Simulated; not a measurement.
`O[SiH2]O[SiH2]Cl` + `C[SiH2]F` → `F[SiH2]C[SiH2]Cl` + `O[SiH2]O`  (formal exchange of groups at the Si–O bond)

Computed with an electronic-structure code on PBE0-D4/def2-TZVP structures; ΔE is electronic, products minus reactants. CCSD(T)/CBS adds triple-zeta CCSD(T) − MP2 to the extrapolated MP2 energy (def2 sets, frozen cores). Functionals use def2-TZVPP. HSE06 is defined as in plane-wave codes. One conformer a species, not always the lowest.

| species | HSE06-D4 energy (Eh) |
| --- | --- |
| `O[SiH2]O[SiH2]Cl` | -1192.35813 |
| `C[SiH2]F` | -430.30777 |
| `F[SiH2]C[SiH2]Cl` | -1180.40242 |
| `O[SiH2]O` | -442.22366 |

Question: Work out ΔE.

Answer: ΔE = (-1180.40242) + (-442.22366) − (-1192.35813) − (-430.30777) = 0.03982 Eh = +104.5 kJ/mol. CCSD(T)/CBS gives +112.4 kJ/mol.

Question: What do rigid-rotor, harmonic-oscillator terms from PBE0-D4/def2-TZVP frequencies (298.15 K, 1 bar) make of the CCSD(T)/CBS value? (An estimate is asked.)

Answer: The calculation gave: ΔZPE = -1.4 kJ/mol, ΔH = +110.9 kJ/mol, ΔS = -11 J/(mol·K), ΔG = +114.3 kJ/mol. Modes under 50 cm⁻¹ make the entropy rough.

Largest T1 diagnostic among the species: 0.011.

Leaving LDA and LC-ωPBE aside and taking each functional with its dispersion term where it has one, the values, not all of them listed here, spread over 24.6 kJ/mol, from PBE-D4 to BHLYP-D4. From PBE to PBE0 (25 % exact exchange), in def2-TZVPP and without D4, ΔE moves by +4.6 kJ/mol. In def2-TZVPP, CCSD(T) changes the Hartree–Fock value by −20.7 kJ/mol (the triples alone add −2.7 kJ/mol) and MP2 changes it by −20.6 kJ/mol.

Wall-clock times of runs on species here (7 to 11 atoms): LC-wPBE/def2-TZVPP single point, 0.95 s on 4 threads; PBE0-D4/def2-TZVPP single point (4 runs), 0.9 to 3.5 s each on 2 to 4 threads; PBE0-D4/def2-TZVP relaxation (4 runs), 6 to 63 s each on 2 to 4 threads; PBE0-D4/def2-TZVP vibrational analysis (4 runs), 27 s to 2.3 min each on 2 to 4 threads. They ran on various AMD EPYC and Arm Neoverse processors (where recorded). Some hosts were shared, so the times are rough. The program was a development build.
